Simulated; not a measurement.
A set of 12 reactions (ligand exchange), with CCSD(T)/CBS values in kJ/mol:

| reaction | ΔE |
| --- | --- |
| `CC(C)NB(F)Cl` + HCl → `FB(Cl)Cl` + `CC(C)N` | 53.7 |
| `BNC(=N)F` + `[NH2][GeH3]` → `B[NH][GeH3]` + `N=C(N)F` | -23.4 |
| `N[SiH](O)C=S` + CH₃NH₂ → `CN[SiH](N)O` + `C=S` | -65.5 |
| `O[SiH2]C1=NC1` + `[OH][GeH2][OH]` → `O[SiH2][O][GeH2][OH]` + `C1=NC1` | -107.4 |
| `BOC(B)O` + `BNCC` → `BN(B)CC` + `BC(O)O` | 20.4 |
| `F[CH2][SnH2][SiH3]` + `CC(=N)[SiH3]` → `C/C([SiH3])=N\[SiH3]` + `F[CH2][SnH3]` | 8.5 |
| `F[SiH](F)Br` + `S[SiH2]Cl` → `F[SiH](F)S[SiH2]Cl` + HBr | 30.7 |
| `CSSB(O)O` + `FC(F)(F)[SeH]` → `OB(O)[Se]C(F)(F)F` + `CSS` | 10.1 |
| `C[SiH](O)I` + H₂S → `C[SiH](O)S` + HI | 27.8 |
| `O=COC[SiH2]S` + H₂S → `S[SiH2]S` + `COC=O` | -77.7 |
| `C#C[SiH](F)F` + `C=C[SiH2]S` → `C=C[SiH2]S[SiH](F)F` + `C#C` | -31.0 |
| `F[CH2][SnH2][SiH3]` + `[OH][In]([OH])[SH]` → `[OH][In]([SH])[O][SiH3]` + `F[CH2][SnH3]` | -73.2 |

Computed with an electronic-structure code on PBE0-D4/def2-TZVP structures; ΔE is electronic, products minus reactants. CBS: MP2 limit from def2 TZ/QZ plus the TZ coupled-cluster correction, frozen cores. This one scheme is used for every species. DFT in def2-TZVPP. def2 core potentials past Kr. For Br, Ge, I, In, Se, Sn outer-core shells are correlated without core-valence functions, which leaves a few kJ/mol of doubt a bond. Scalar relativity is left out up to krypton. One conformer a species, not always the lowest. Close contacts that the SMILES don't draw, and that count in the energies: B···O 1.72 Å in `BOC(B)O`; O···B 1.66 Å in `BC(O)O`.

(1) Give the mean, mean absolute and largest difference (level minus CCSD(T)/CBS, kJ/mol) for: r2SCAN-D4, ωB97X-V, ωB97M-V, B2PLYP, PBE, r2SCAN, PBE0, MP2/def2-TZVPP, SCS-MP2/def2-TZVPP, CCSD/def2-TZVPP, HF/def2-QZVPP, MP2/def2-QZVPP, HF/CBS(def2), CCSD/CBS(def2). (Best estimate.)

The largest T1 diagnostic in the set is 0.016, for `C=S` (customary mark 0.02).

CCSD(T)/CBS is a level of theory with its own doubt, and the functionals carry their triple-zeta basis error, so these figures describe this set and don't rank the functionals.

Answers

(1) The calculation gave: 
```json
{"level": "r2SCAN-D4", "mean": "-0.9", "mean absolute": "3.0", "largest": "-5.0"}
{"level": "ωB97X-V", "mean": "-1.2", "mean absolute": "2.0", "largest": "-4.7"}
{"level": "ωB97M-V", "mean": "-1.6", "mean absolute": "2.1", "largest": "-6.2"}
{"level": "B2PLYP", "mean": "-0.5", "mean absolute": "3.4", "largest": "7.8"}
{"level": "PBE", "mean": "3.5", "mean absolute": "7.1", "largest": "22.5"}
{"level": "r2SCAN", "mean": "-0.6", "mean absolute": "2.9", "largest": "-6.8"}
{"level": "PBE0", "mean": "1.8", "mean absolute": "4.8", "largest": "13.6"}
{"level": "MP2/def2-TZVPP", "mean": "-2.0", "mean absolute": "2.5", "largest": "-7.1"}
{"level": "SCS-MP2/def2-TZVPP", "mean": "-2.2", "mean absolute": "3.4", "largest": "-11.3"}
{"level": "CCSD/def2-TZVPP", "mean": "-1.2", "mean absolute": "3.1", "largest": "-7.1"}
{"level": "HF/def2-QZVPP", "mean": "-3.4", "mean absolute": "10.6", "largest": "-28.8"}
{"level": "MP2/def2-QZVPP", "mean": "-1.5", "mean absolute": "2.3", "largest": "-5.2"}
{"level": "HF/CBS(def2)", "mean": "-3.4", "mean absolute": "10.7", "largest": "-29.1"}
{"level": "CCSD/CBS(def2)", "mean": "-0.2", "mean absolute": "1.5", "largest": "-2.6"}
```

Wall times of runs on species here (2 to 15 atoms): PBE0-D4/def2-TZVPP single point (45 runs), 0.2 to 6.5 s each on 2 to 4 threads, plus one NVIDIA H100 GPU for 4 of the runs; wB97X-V/def2-TZVPP single point (45 runs), 0.45 to 13 s each on 2 to 4 threads, plus one NVIDIA H100 GPU for 4 of the runs; CCSD(T)/def2-QZVPP single point (7 runs), 0.95 to 33 s each on 2 to 4 threads; wB97M-V/def2-TZVPP single point (45 runs), 0.7 to 19 s each on 2 to 4 threads, plus one NVIDIA H100 GPU for 4 of the runs; PBE0-D4/def2-TZVP relaxation (45 runs), 0.6 s to 2.3 min each on 2 to 4 threads, plus one NVIDIA H100 GPU for 5 of the runs; PBE0-D4/def2-TZVP vibrational analysis (35 runs), 1.5 s to 4 min each on 2 to 4 threads. They ran on various AMD EPYC, Arm Neoverse and Intel Xeon processors (where recorded). Some hosts and some GPUs were shared, so the times are rough. The program was a development build.
